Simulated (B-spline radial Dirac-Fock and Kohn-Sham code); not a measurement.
# Photoemission from Db⁵⁺ at Cr Kα (5414.7 eV), detector at θ = 45°, φ = 0°

System: Db⁵⁺, 1s2 2s2 2p6 3s2 3p6 3d10 4s2 4p6 4d10 4f14 5s2 5p6 5d10 5f14 6s2 6p6 (predicted ground configuration). These are calculated numbers from a radial finite-basis atomic code; the model is Dirac-Hartree-Slater photoionisation with a Latter tail; cross sections with all multipoles, angular parameters from the dipole term and its interference with E2. Thresholds are orbital energies of the model. For linearly polarised light dσ/dΩ = σ/(4π) [1 + β P₂(cos θ) + (δ + γ cos²θ) sin θ cos φ], with θ from the polarisation vector and φ the angle between the beam and the projection of the electron momentum on the plane normal to the polarisation. The dipole factor is 1 + βP₂ and the non-dipole term is the rest of the bracket. Open shells are filled statistically over j.

```
subshell  threshold (eV)  σ (kb)     β      γ       δ  dipole factor  non-dipole term  dσ/dΩ (kb/sr)
   3d5/2          5209.4     160  0.48  -0.24  -0.079          1.121           -0.139           12.5
      4s          2381.2    5.09  1.41   1.01  -0.003          1.353           +0.354          0.691
   4p1/2          2174.5    6.19  1.54   0.52  -0.023          1.385           +0.168          0.766
   4p3/2          1665.9    18.7  1.47   0.05  -0.003          1.368           +0.017           2.06
   4d3/2          1338.4    21.4  1.30   0.00   0.048          1.324           +0.033           2.31
   4d5/2          1250.5    28.6  1.38   0.11   0.039          1.344           +0.066           3.21
   4f5/2           817.8    12.3  1.08   0.75   0.179          1.269           +0.392           1.63
   4f7/2           792.5    14.9  1.04   0.80   0.180          1.261           +0.410           1.98
      5s           619.4    1.69  1.49   0.70  -0.007          1.373           +0.242          0.218
   5p1/2           530.1    1.97  1.67   0.23  -0.026          1.419           +0.064          0.232
   5p3/2           391.7    5.17  1.58  -0.02  -0.001          1.395           -0.006          0.571
   5d3/2           260.1    4.79  1.40   0.10   0.050          1.350           +0.070          0.542
   5d5/2           239.7    6.29  1.43   0.22   0.040          1.356           +0.105          0.732
   5f5/2           89.35    1.82  1.09   0.81   0.169          1.273           +0.405          0.243
   5f7/2           85.70    2.16  1.05   0.85   0.171          1.263           +0.423          0.290
      6s           145.5   0.385  1.51   0.63  -0.008          1.378           +0.217         0.0488
   6p1/2           116.1   0.393  1.70   0.19  -0.026          1.425           +0.047         0.0460
   6p3/2           90.66   0.912  1.60  -0.02   0.000          1.400           -0.009          0.101
```
